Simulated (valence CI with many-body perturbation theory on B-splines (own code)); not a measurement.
E1 transitions of Bh⁹¹⁺

Level of theory: relativistic CI+MBPT: six valence electrons over a frozen Dirac-Fock core [Ne], a basis of 9 s, 9 p, 8 d, 6 f, 3 g, 1 h functions for each j, with the one-electron correlation potential Σ1, the two-electron term Σ2, the three-electron term Σ3, Breit, model QED; selected CI, second order for the rest, scaled by the run's own slope (own B-spline code, finite nucleus).

No measured spectrum was set against this ion. As an estimate, large intervals hold to a few tenths of a per cent, small ones and those within an open d or f shell to about a per cent. Among the levels kept, up to 1500 cm⁻¹ of a level comes from second order outside the variational space, and about a tenth of that is noise between levels of different J, which matters for small intervals.

Lines 151 to 181 of 181 in falling wavelength, among levels below 228.65 Ry, chosen from the strongest by gf and those to the six lowest levels. Wavelengths and rates use the calculated energies. Electric multipoles are in the length gauge with retardation, E1 and E2 with the static RPA response of the core. Weak lines are less certain than strong ones. Lines between different terms over intervals too small for the method are left out, as are lines whose strength nearly cancels. The highest levels of a list are the least certain.

Levels are named by their leading jj configuration (3d3/2^4 stands for four electrons in 3d with j = 3/2), which in mixed levels can hold well under half, so a name can repeat and another be missing. Letters in brackets count levels of one name in rising energy.

```tsv
λ vac (Å)	Upper	Lower	A (s⁻¹)	log gf	Branch %
4.703	(3s^2 3p1/2 3p3/2 3d3/2^2) J=1	(3s^2 3p1/2^2 3p3/2 3d3/2) J=1	4.40e+11	-2.36	4.6
4.700	(3s^2 3p1/2 3p3/2 3d3/2^2) J=2	(3s^2 3p1/2^2 3p3/2 3d3/2) J=2	3.94e+12	-1.19	63.3
4.699	(3s^2 3p1/2 3p3/2 3d3/2^2) J=3 [a]	(3s^2 3p1/2^2 3p3/2 3d3/2) J=3	1.34e+13	-0.51	71.0
4.699	(3s 3p1/2^2 3p3/2^2 3d3/2) J=0	(3s^2 3p1/2^2 3p3/2 3d3/2) J=1	2.20e+13	-1.14	98.6
4.689	(3s^2 3p1/2 3p3/2^2 3d3/2) J=2 [a]	(3s^2 3p1/2^2 3p3/2^2) J=2	2.52e+11	-2.38	69.2
4.676	(3s^2 3p1/2 3p3/2 3d3/2^2) J=1	(3s^2 3p1/2^2 3p3/2 3d3/2) J=2	6.98e+12	-1.16	72.6
4.675	(3s 3p1/2^2 3p3/2^2 3d3/2) J=2 [b]	(3s^2 3p1/2^2 3p3/2 3d3/2) J=1	1.12e+12	-1.73	4.5
4.674	(3s^2 3p1/2 3p3/2 3d3/2^2) J=3 [a]	(3s^2 3p1/2^2 3p3/2 3d3/2) J=2	5.27e+12	-0.92	27.8
4.674	(3s 3p1/2^2 3p3/2^2 3d3/2) J=2 [b]	(3s^2 3p1/2^2 3p3/2 3d3/2) J=3	2.30e+13	-0.42	92.3
4.670	(3s^2 3p1/2 3p3/2^2 3d3/2) J=3 [a]	(3s^2 3p1/2^2 3p3/2^2) J=2	1.30e+12	-1.53	92.9
4.664	(3s^2 3p1/2 3p3/2^2 3d3/2) J=1 [b]	(3s^2 3p1/2^2 3p3/2^2) J=2	9.57e+12	-1.03	55.8
4.656	(3s^2 3p1/2 3p3/2 3d3/2^2) J=4	(3s^2 3p1/2^2 3p3/2 3d3/2) J=3	3.36e+13	-0.01	99.8
4.654	(3s^2 3p1/2 3p3/2 3d3/2^2) J=3 [b]	(3s^2 3p1/2^2 3p3/2 3d3/2) J=3	1.31e+13	-0.53	15.0
4.649	(3s 3p1/2^2 3p3/2^2 3d3/2) J=2 [b]	(3s^2 3p1/2^2 3p3/2 3d3/2) J=2	4.86e+11	-2.10	1.9
4.630	(3s 3p1/2^2 3p3/2^2 3d3/2) J=1 [c]	(3s^2 3p1/2^2 3p3/2 3d3/2) J=0	5.69e+13	-0.26	53.4
4.629	(3s^2 3p1/2 3p3/2 3d3/2^2) J=3 [b]	(3s^2 3p1/2^2 3p3/2 3d3/2) J=2	7.42e+13	0.22	84.9
4.629	(3s 3p1/2^2 3p3/2^2 3d3/2) J=1 [c]	(3s^2 3p1/2^2 3p3/2 3d3/2) J=1	4.57e+13	-0.36	42.9
4.617	(3s 3p1/2^2 3p3/2^2 3d3/2) J=2 [c]	(3s^2 3p1/2^2 3p3/2 3d3/2) J=1	7.38e+13	0.07	51.5
4.615	(3s 3p1/2^2 3p3/2^2 3d3/2) J=2 [c]	(3s^2 3p1/2^2 3p3/2 3d3/2) J=3	7.93e+11	-1.90	0.6
4.610	(3s^2 3p1/2 3p3/2^2 3d3/2) J=2 [b]	(3s^2 3p1/2^2 3p3/2^2) J=2	4.75e+12	-1.12	98.4
4.603	(3s 3p1/2^2 3p3/2^2 3d3/2) J=1 [c]	(3s^2 3p1/2^2 3p3/2 3d3/2) J=2	3.75e+12	-1.45	3.5
4.592	(3s 3p1/2^2 3p3/2^2 3d3/2) J=2 [c]	(3s^2 3p1/2^2 3p3/2 3d3/2) J=2	6.86e+13	0.03	47.8
4.572	(3s^2 3p1/2 3p3/2^2 3d3/2) J=1 [c]	(3s^2 3p1/2^2 3p3/2^2) J=0	1.81e+13	-0.77	15.6
4.568	(3s^2 3p1/2 3p3/2^2 3d3/2) J=3 [b]	(3s^2 3p1/2^2 3p3/2^2) J=2	8.89e+13	0.29	99.9
4.537	(3s^2 3p1/2 3p3/2^2 3d3/2) J=2 [c]	(3s^2 3p1/2^2 3p3/2^2) J=2	1.49e+14	0.36	100.0
4.531	(3s^2 3p1/2 3p3/2^2 3d3/2) J=1 [d]	(3s^2 3p1/2^2 3p3/2^2) J=0	1.21e+14	0.05	49.2
4.518	(3s^2 3p1/2 3p3/2^2 3d3/2) J=1 [c]	(3s^2 3p1/2^2 3p3/2^2) J=2	9.75e+13	-0.05	84.3
4.478	(3s^2 3p1/2 3p3/2^2 3d3/2) J=1 [d]	(3s^2 3p1/2^2 3p3/2^2) J=2	1.24e+14	0.05	50.7
4.029	(3s^2 3p1/2 3p3/2^2 3d5/2) J=1	(3s^2 3p1/2^2 3p3/2^2) J=0	7.77e+10	-3.25	6.1
4.023	(3s^2 3p1/2 3p3/2^2 3d5/2) J=3	(3s^2 3p1/2^2 3p3/2^2) J=2	1.14e+10	-3.71	10.5
3.987	(3s^2 3p1/2 3p3/2^2 3d5/2) J=1	(3s^2 3p1/2^2 3p3/2^2) J=2	1.83e+10	-3.88	1.4
```

(1) How does gf follow from A for the line at 4.023 Å?

## Answers

(1) gf = 1.4992 × (2J+1)_upper × A / σ², with σ = 24854706 cm⁻¹ and 2J+1 = 7: gf = 0.000194.

The calculation behind this took 5.7 min of wall time on one thread of Intel Xeon at 2.3 GHz. The host was shared with other jobs, which can slow a run.
